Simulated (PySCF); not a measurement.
# What settings do to a single point of Tl2O2F2

The sound run of Tl2O2F2 (singlet) uses PySCF 2.14.0, RKS PBE0, Tl def2-SVP with ECP60, O def2-SVP, F def2-SVP; non-relativistic Hamiltonian with scalar-relativistic core potentials where named; density fitting; no spin-orbit coupling, grid (50, 194), threshold 1e-8 Eh and 55 cycles, at the relaxed geometry:

```xyz
6

Tl    0.1885    0.0000    1.5452
Tl   -0.1885    0.0000   -1.5452
O     1.4436    0.0000   -0.0447
O    -1.4436    0.0000    0.0447
F    -0.3278    0.0000    3.4739
F     0.3278    0.0000   -3.4739
```

There Tl1 has a Mulliken charge of 0.95 e and the dipole about the centre of mass is 0.00 D. Each run below changes one thing and starts from free metal ions and neutral atoms unless it says otherwise; with 55 cycles, smearing, a level shift and second-order steps follow where DIIS fails, and their cycles count. Energy shifts count from the sound run.

```tsv
change	outcome	cycles	energy shift (eV)	largest force component (eV/Å)	charge on Tl1 (e)	dipole about the centre of mass (D)
spin (2S) set to 12, limit 64 cycles	converged	18	33.52	7.05	-0.50	0.00
```

(1) One further run converged with energy shift (eV) 17.27, largest force component (eV/Å) 13.89, charge on Tl1 (e) 0.90, dipole about the centre of mass (D) 0.00. Which change was it?
A. grid (10, 14)
B. start from a density of up to 30 smeared cycles (not counted)
C. all coordinates × 1.05

(2) And the other changes listed?

Unsound on purpose, so not properties of the compound: grid (10, 14); spin (2S) set to 12, limit 64 cycles.

Forces carry noise of the integration grid, about 0.01 to 0.03 eV/Å.

Results:

(1) A.

(2) 
| change | outcome | cycles | energy shift (eV) | largest force component (eV/Å) | charge on Tl1 (e) | dipole about the centre of mass (D) |
| --- | --- | --- | --- | --- | --- | --- |
| start from a density of up to 30 smeared cycles (not counted) | converged | 8 | 0.0000 | 0.01 | 0.95 | 0.00 |
| all coordinates × 1.05 | converged | 10 | 0.47 | 1.58 | 0.90 | 0.00 |

Run times: 6 timed runs behind this (inputs of 6 atoms) needed 3.9 to 41 s of wall time each (median 7.2 s), on 2 threads of Arm Neoverse V1. The hosts were shared with other jobs.
